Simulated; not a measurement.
Task: These are the eigenvalues of the occupied orbitals of an atom or ion with whole-number occupations (eV). Method: non-relativistic Kohn-Sham, LDA (Slater exchange, Perdew-Wang correlation), spin-polarised, spherical densities, point nucleus; computed with a radial shooting solver on a logarithmic mesh with Libxc functionals.

orbital  eigenvalue
1s up     -98154.19
1s down   -98154.18
2s up     -16997.61
2s down   -16997.57
2p up     -16442.41
2p down   -16442.38
3s up     -4279.281
3s down   -4279.141
3p up     -4007.667
3p down   -4007.535
3d up     -3498.655
3d down   -3498.547
4s up     -1084.390
4s down   -1084.296
4p up     -959.7200
4p down   -959.6211
4d up     -727.0782
4d down   -726.9672
4f up     -405.3052
4f down   -405.1623
5s up     -251.5013
5s down   -250.9408
5p up     -203.7030
5p down   -203.1111
5d up     -120.4540
5d down   -119.7904
6s up      -53.1096
6s down    -52.2398
6p up      -39.1832
6p down    -38.3050
5f up      -28.0732
6d up      -19.0005
7p up      -11.9386

Which element is it, and in what charge state? The configuration may be excited. Open shells, if any, are filled with parallel spins first.

Result: Z = 91, protactinium, charge +2: Pa2+ in [Rn] 5f1 6d1 7p1. The list shows which subshells hold electrons but not how many an open one holds; the 1s level, -3607.1 hartree, gives Z - s = 84.9 by -(Z - s)^2/2, which with screening narrows Z to a few neighbours, and the depths of the outer levels then fix element, charge and occupations together.

Timing: the calculation behind this took 0.21 s (wall time) on one thread (processor not recorded).
